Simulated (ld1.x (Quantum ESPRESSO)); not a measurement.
# Scattering properties, PAW potential for carbon (C)

```json
{
 "Element": "carbon",
 "Generator": "ld1.x (Quantum ESPRESSO) 7.5",
 "Type": "PAW",
 "Functional": "PBE",
 "Relativity": "non-relativistic",
 "Frozen core": "[He]",
 "Valence charge": "4",
 "Reference configuration": "2s1.75 2p2.25",
 "Partial waves": "2s (bound): rcut 0.65, rcutus 0.90 bohr; 2s channel at 0.9 Ry: rcut 0.65, rcutus 0.90 bohr; 2p (bound): rcut 1.40, rcutus 1.80 bohr; 2p channel at -0.05 Ry: rcut 1.40, rcutus 1.80 bohr; 3d channel at -0.15 Ry: rcut 1.90, rcutus 2.05 bohr",
 "Local potential": "all-electron potential smoothed inside 0.70 bohr (lloc = -1)",
 "Core correction": "a·sin(br)/r model core, default radius (ld1.x builds one for every PAW set, though the input has nlcc=.false.)",
 "Augmentation charge": "BESSEL, radius 0.50 bohr"
}
```

The phase is arctan(r·u′/u) with u = r·R(r), unwrapped; energies in Ry, scanned from -3 to 5 Ry. A pole is an energy at which the radial function vanishes at the test radius. The pseudo phase is shifted by a multiple of π to meet the all-electron one at the reference energy, and phase errors are pseudo minus all-electron; the curves can meet again beyond the range given. Levels narrower than the energy grid can be missing from the lists of poles.

```json
{"channel": "s", "radius (bohr)": "2.26", "reference energy (Ry)": "-1.02", "poles, all-electron": "-0.34", "poles, pseudo": "-0.34", "unbroken range about the reference energy with phases within 0.05 rad": "the whole range", "phase error 1 Ry above the reference energy (rad)": "-0.000"}
{"channel": "p", "radius (bohr)": "2.26", "reference energy (Ry)": "-0.40", "poles, all-electron": "0.29", "poles, pseudo": "0.29", "unbroken range about the reference energy with phases within 0.05 rad": "below 2.7", "phase error 1 Ry above the reference energy (rad)": "-0.000"}
{"channel": "d", "radius (bohr)": "2.26", "reference energy (Ry)": "-0.15", "poles, all-electron": "4.20", "poles, pseudo": "4.49", "unbroken range about the reference energy with phases within 0.05 rad": "below 1.5", "phase error 1 Ry above the reference energy (rad)": "+0.005"}
```

The ghost test of this file was not conclusive. Its overlap operator is not positive definite in a basis up to 400 Ry (lowest eigenvalue d -43.99), so the file is unfit for use: the generalised eigenproblem breaks down once the basis is large enough, and its test numbers describe a broken file.

Phases in the s channel:

```json
{"E (Ry)": "-3.00", "all-electron": "1.248", "pseudo": "1.248"}
{"E (Ry)": "-2.76", "all-electron": "1.220", "pseudo": "1.220"}
{"E (Ry)": "-2.52", "all-electron": "1.185", "pseudo": "1.185"}
{"E (Ry)": "-2.28", "all-electron": "1.135", "pseudo": "1.135"}
{"E (Ry)": "-2.04", "all-electron": "1.058", "pseudo": "1.058"}
{"E (Ry)": "-1.80", "all-electron": "0.926", "pseudo": "0.926"}
{"E (Ry)": "-1.56", "all-electron": "0.650", "pseudo": "0.650"}
{"E (Ry)": "-1.32", "all-electron": "-0.021", "pseudo": "-0.021"}
{"E (Ry)": "-1.08", "all-electron": "-0.882", "pseudo": "-0.882"}
{"E (Ry)": "-0.84", "all-electron": "-1.285", "pseudo": "-1.285"}
{"E (Ry)": "-0.60", "all-electron": "-1.464", "pseudo": "-1.464"}
{"E (Ry)": "-0.36", "all-electron": "-1.565", "pseudo": "-1.565"}
{"E (Ry)": "-0.12", "all-electron": "-1.632", "pseudo": "-1.632"}
{"E (Ry)": "0.12", "all-electron": "-1.683", "pseudo": "-1.683"}
{"E (Ry)": "0.36", "all-electron": "-1.726", "pseudo": "-1.726"}
{"E (Ry)": "0.60", "all-electron": "-1.766", "pseudo": "-1.766"}
{"E (Ry)": "0.84", "all-electron": "-1.806", "pseudo": "-1.806"}
{"E (Ry)": "1.08", "all-electron": "-1.849", "pseudo": "-1.849"}
{"E (Ry)": "1.32", "all-electron": "-1.898", "pseudo": "-1.898"}
{"E (Ry)": "1.56", "all-electron": "-1.956", "pseudo": "-1.956"}
{"E (Ry)": "1.80", "all-electron": "-2.030", "pseudo": "-2.029"}
{"E (Ry)": "2.04", "all-electron": "-2.129", "pseudo": "-2.128"}
{"E (Ry)": "2.28", "all-electron": "-2.270", "pseudo": "-2.269"}
{"E (Ry)": "2.52", "all-electron": "-2.481", "pseudo": "-2.479"}
{"E (Ry)": "2.76", "all-electron": "-2.800", "pseudo": "-2.796"}
{"E (Ry)": "3.00", "all-electron": "-3.221", "pseudo": "-3.216"}
{"E (Ry)": "3.24", "all-electron": "-3.635", "pseudo": "-3.629"}
{"E (Ry)": "3.48", "all-electron": "-3.939", "pseudo": "-3.935"}
{"E (Ry)": "3.72", "all-electron": "-4.140", "pseudo": "-4.136"}
{"E (Ry)": "3.96", "all-electron": "-4.273", "pseudo": "-4.270"}
{"E (Ry)": "4.20", "all-electron": "-4.365", "pseudo": "-4.363"}
{"E (Ry)": "4.44", "all-electron": "-4.432", "pseudo": "-4.430"}
{"E (Ry)": "4.68", "all-electron": "-4.484", "pseudo": "-4.482"}
{"E (Ry)": "4.92", "all-electron": "-4.524", "pseudo": "-4.522"}
```

The run behind this took 2.2 s (wall time) on one thread (processor not recorded).
